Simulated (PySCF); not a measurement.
# Working with the constants of HAt

RHF-CCSD(T) constants of HAt, ¹Σ⁺ (singlet), closed shell (basis H def2-TZVP, At def2-TZVP with ECP60; scalar-relativistic core potentials; PySCF 2.14; masses 1.0078 and 209.9871 u):

| Property | Result |
| --- | --- |
| ωe | 2154.7 cm⁻¹ |
| ωexe | 36.9 cm⁻¹ |
| Be | 5.8085 cm⁻¹ |
| αe | 0.148 cm⁻¹ |
| D (centrifugal) | 0.000169 cm⁻¹ |
| De to H + At | 2.98 eV |

Estimate the standard entropy (1 bar) and heat capacity of the ideal gas at 500 K, rigid rotor with B0 and harmonic oscillator at the fundamental.

Translation (Sackur–Tetrode, M = 210.99 u): 186.3 J/(mol K). Rotation: q = kT/(σB0) = 60.6 with σ = 1, 42.4. Vibration: x = hcν0/kT = 5.99, 0.15. S° = 228.9 J/(mol K); Cp = 7R/2 + 0.75 = 29.9 J/(mol K).

Correlated steps freeze 4 core orbitals. Spin–orbit coupling is left out, which matters for elements this heavy, above all for dissociation energies. Where the molecule has an RHF reference, its open-shell atoms are computed with UHF.
